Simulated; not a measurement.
Cl4+, 13 electrons, occupied as [Ne] 3s2 3p1. All-electron calculation, scalar-relativistic Kohn-Sham, exchange-only LDA, spin-unpolarised, spherical densities, point nucleus. Program: a radial shooting solver on a logarithmic mesh with Libxc functionals.

Normalised radial functions P(r) = r R(r), r in bohr:

r,1s,2s
0.006744,0.8335,0.2336
0.008505,1.0184,0.2852
0.01073,1.2347,0.3452
0.01363,1.4913,0.4158
0.0172,1.7676,0.4908
0.02169,2.0627,0.5689
0.02757,2.3702,0.6461
0.03477,2.6435,0.7068
0.04384,2.8580,0.7389
0.05574,2.9733,0.7212
0.07029,2.9386,0.6319
0.08864,2.7312,0.4498
0.1127,2.3347,0.1507
0.1421,1.8189,-0.2375
0.1792,1.2561,-0.6846
0.2278,0.7310,-1.1312
0.2873,0.3577,-1.4489
0.3624,0.1384,-1.5665
0.4606,0.0381,-1.4405
0.5809,0.0075,-1.1244
0.7326,0.0009,-0.7301
0.9314,0.0001,-0.3723
1.175,0.0000,-0.1492
1.481,0.0000,-0.0435
1.883,0.0000,-0.0080
2.375,0.0000,-0.0009
2.995,0.0000,-0.0001
3.807,0.0000,0.0000
4.801,0.0000,0.0000

1s: eigenvalue -2805.6 eV, 0 radial nodes, <r> = 0.0912 bohr, 90 % of the charge inside 0.163 bohr. 2s: eigenvalue -313.12 eV, 1 radial node at r = 0.124 bohr, <r> = 0.444 bohr, 90 % of the charge inside 0.695 bohr.

The run behind this took 0.04 s (wall time) on one thread (processor not recorded).
